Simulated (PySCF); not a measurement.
CH3BrMgO, SMILES C[O][Mg][Br]. Heavy atoms are numbered as in [Mg:1]([Br:2])[O:3][CH3:4]. Hydrogens are named by the atom that carries them.

Coordinates come from a PBE-D3(BJ)/def2-SVP optimisation. The structure was generated by enumeration; whether it is a known compound was not checked. The values are those of a single conformer.

The numbers are results of CAM-B3LYP/def2-TZVPD in PySCF, not measurements.

Mulliken values depend strongly on the basis, most of all with diffuse functions as here. ESP charges are fitted to the potential on shells at 1.4 to 2.0 van der Waals radii. Atomic charges (e), one atom of each kind:

```
atom      Mulliken  ESP fit  meta-Löwdin    IAO
--------  --------  -------  -----------  -----
Mg1           1.10     0.82         1.55   1.63
Br2          -0.51    -0.41        -0.73  -0.77
O3           -0.72    -0.35        -0.99  -1.05
C4 (CH3)     -0.51    -0.50        -0.08  -0.15
H on C4       0.21     0.15         0.09   0.11
```
